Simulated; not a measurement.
`[CH3][Zn][Se]C` + `BNC=C` → `C=C[NH][Zn][CH3]` + `B[Se]C`  (redistribution)

Gas-phase electronic energies from the program, PBE0-D4/def2-TZVP geometries. CCSD(T)/CBS adds triple-zeta CCSD(T) − MP2 to the extrapolated MP2 energy (def2 sets, frozen cores). Functionals use def2-TZVPP. B3LYP here is the variant with VWN-RPA as its local correlation; programs differ in this. For Se outer-core shells are correlated without core-valence functions, which leaves a few kJ/mol of doubt a bond. Scalar relativity is left out up to krypton. One conformer a species, not always the lowest.

`[CH3][Zn][Se]C`:

Cartesian coordinates in Å:
```
C 2.369 -0.236 0.796
Zn 0.438 -0.414 0.756
Se -1.849 -0.635 0.721
C -2.230 0.342 -0.945
H 2.728 0.225 -0.126
H 2.681 0.388 1.636
H 2.843 -1.215 0.897
H -1.749 -0.136 -1.795
H -1.920 1.381 -0.865
H -3.310 0.300 -1.075
```

`BNC=C`:

Z-matrix (Å, degrees):
```
B
N 1 1.395
H 1 1.196 2 118.6
H 1 1.194 2 118.6 3 180.0
C 2 1.390 1 126.4 3 0.0
H 2 1.010 1 119.6 3 -180.0
C 5 1.328 2 125.2 1 -180.0
H 5 1.085 2 113.4 1 0.0
H 7 1.081 5 120.4 2 -180.0
H 7 1.085 5 122.0 2 0.0
```

`C=C[NH][Zn][CH3]`:

Cartesian coordinates in Å:
```
C -1.197 1.680 0.891
C -1.722 0.994 -0.132
N -1.147 -0.056 -0.804
Zn 0.505 -0.771 -0.441
C 2.229 -1.546 -0.087
H -1.743 2.493 1.346
H -0.215 1.451 1.299
H -2.711 1.282 -0.487
H -1.726 -0.419 -1.542
H 2.322 -2.523 -0.567
H 3.029 -0.905 -0.463
H 2.375 -1.681 0.987
```

`B[Se]C`:

Cartesian coordinates in Å:
```
B -1.201 0.308 1.119
Se -0.582 -1.088 0.015
C 0.941 -0.271 -0.889
H -0.653 1.368 1.120
H -2.151 0.063 1.796
H 1.046 0.755 -0.545
H 0.764 -0.293 -1.963
H 1.837 -0.843 -0.653
```

```json
{"level": "B97M-V", "ΔE (kJ/mol)": "120.5"}
{"level": "B3LYP", "ΔE (kJ/mol)": "132.7"}
{"level": "HF/def2-TZVPP", "ΔE (kJ/mol)": "151.2"}
{"level": "SCS-MP2/def2-TZVPP", "ΔE (kJ/mol)": "120.6"}
```

**Question.** What does CCSD(T)/CBS give? (Estimate.)

**Answer.** The program gave: +125.7 kJ/mol. The listed levels differ from it by -5.2, 7.0, 25.5, -5.1 kJ/mol.

Largest T1 diagnostic among the species: 0.014.

From PBE to PBE0 (25 % exact exchange), in def2-TZVPP and without D4, ΔE moves by +7.0 kJ/mol. At CCSD(T), def2-SVP lies +8.9 kJ/mol from the extrapolated value and def2-TZVPP −6.8 kJ/mol.

CCSD(T)/CBS has its own doubt, a few kJ/mol and more with outer-core shells, so smaller differences from it don't rank the levels.

Wall-clock times of runs on species here (8 to 12 atoms): PBE0-D4/def2-TZVPP single point (4 runs), 1.3 to 4 s each on 2 to 4 threads; CCSD(T)/def2-SVP single point (2 runs), 1.5 to 7 s each on 2 to 4 threads; B97M-V/def2-TZVPP single point (4 runs), 3.3 to 11 s each on 2 to 4 threads; CCSD(T)/def2-TZVPP single point (2 runs), 6 to 26 s each on 2 to 4 threads, plus one NVIDIA H100 GPU for one of the runs; PBE0-D4/def2-TZVP relaxation (4 runs), 9 to 51 s each on 2 to 4 threads; PBE0-D4/def2-TZVP vibrational analysis (4 runs), 56 s to 3.3 min each on 2 to 4 threads. They ran on various AMD EPYC, Arm Neoverse and Intel Xeon processors (where recorded). Some hosts and some GPUs were shared with other jobs. The program was a development build.
